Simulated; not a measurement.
Consider the formal exchange of groups at a B–O bond: `CNBOCF` + `CC=O` → `BNC` + `O=CCOCF`.

Isolated molecules relaxed with PBE0-D4/def2-TZVP; ΔE leaves out vibrations. CCSD(T)/CBS adds triple-zeta CCSD(T) − MP2 to the extrapolated MP2 energy (def2 sets, frozen cores). This one scheme is used for every species. DFT in def2-TZVPP. One conformer a species, not always the lowest.

```json
{"level": "PBE-D4", "ΔE (eV)": "1.90"}
{"level": "PBE", "ΔE (eV)": "1.91"}
{"level": "PBE0", "ΔE (eV)": "1.95"}
{"level": "HF/def2-TZVPP", "ΔE (eV)": "1.99"}
{"level": "CCSD(T)/def2-TZVPP", "ΔE (eV)": "1.95"}
{"level": "MP2/def2-QZVPP", "ΔE (eV)": "2.02"}
{"level": "SCS-MP2/def2-QZVPP", "ΔE (eV)": "1.98"}
{"level": "HF/CBS(def2)", "ΔE (eV)": "2.00"}
```

Task: What does CCSD(T)/CBS give? (An estimate is asked.)

Result: The calculation gave: +1.97 eV. The listed levels differ from it by -0.07, -0.06, -0.02, 0.02, -0.02, 0.05, 0.01, 0.03 eV.

Largest T1 diagnostic among the species: 0.014.

From PBE to PBE0 (25 % exact exchange), in def2-TZVPP and without D4, ΔE moves by +0.04 eV.

CCSD(T)/CBS has its own doubt, a few kJ/mol and more with outer-core shells, so smaller differences from it don't rank the levels.

Wall-clock times of runs on species here (7 to 13 atoms): PBE-D4/def2-TZVPP single point (4 runs), 0.8 to 2.4 s each; CCSD(T)/def2-TZVPP single point (4 runs), 8.5 s to 3.9 min each. They ran on 4 threads of various Arm Neoverse and Intel Xeon processors. The hosts were shared with other jobs. The program was a development build.
